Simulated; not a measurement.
Wavefunction ladder for `C=C[Si@@H](O)[Si@H](O)Cl`

```xyz
14

C     0.7063    1.2972    1.7883
C    -0.3936    0.5572    1.6670
Si   -0.6705   -0.6296    0.2649
O    -1.9360   -0.1718   -0.7166
Si    1.0473   -0.6184   -1.3367
O     0.5520    0.3946   -2.5275
Cl    1.2538   -2.5545   -2.0318
H     1.5093    1.2590    1.0571
H     0.8612    1.9747    2.6234
H    -1.1552    0.6481    2.4420
H    -0.9563   -1.9809    0.8265
H    -2.8226   -0.4469   -0.4800
H     2.4072   -0.1827   -0.9470
H    -0.4029    0.4540   -2.6298
```

Total charge 0; spin multiplicity 1. The structure was optimised at the PBE0-D4/def2-TZVP level. It is one conformer, not always the lowest. Frozen core, restricted reference, the Gaussian-basis code of the program. CBS rows extrapolate triple and quadruple zeta; past MP2 they add the triple-zeta difference.

| basis | HF (Eh) | MP2 corr. |
| --- | --- | --- |
| def2-TZVPP | -1267.17621 | -1.22625 |
| def2-QZVPP | -1267.21792 | -1.32580 |

Problem. Estimate the CCSD correlation energy and the (T) correction in each basis where they were run (hartree).

Solution. 
```csv
basis,CCSD corr.,(T)
def2-TZVPP,-1.28570,-0.05270
CBS(def2),-1.45899,as TZ
```

Wall-clock times of runs on this molecule (14 atoms): PBE0-D4/def2-TZVPP single point, 3.3 s; MP2/def2-QZVPP single point, 3.9 s; PBE0-D4/def2-TZVP relaxation, 69 s. They ran on one NVIDIA H100 GPU, with 2 threads of AMD EPYC 7R13. The hosts and some GPUs were shared, so the times are rough. The program was a development build.
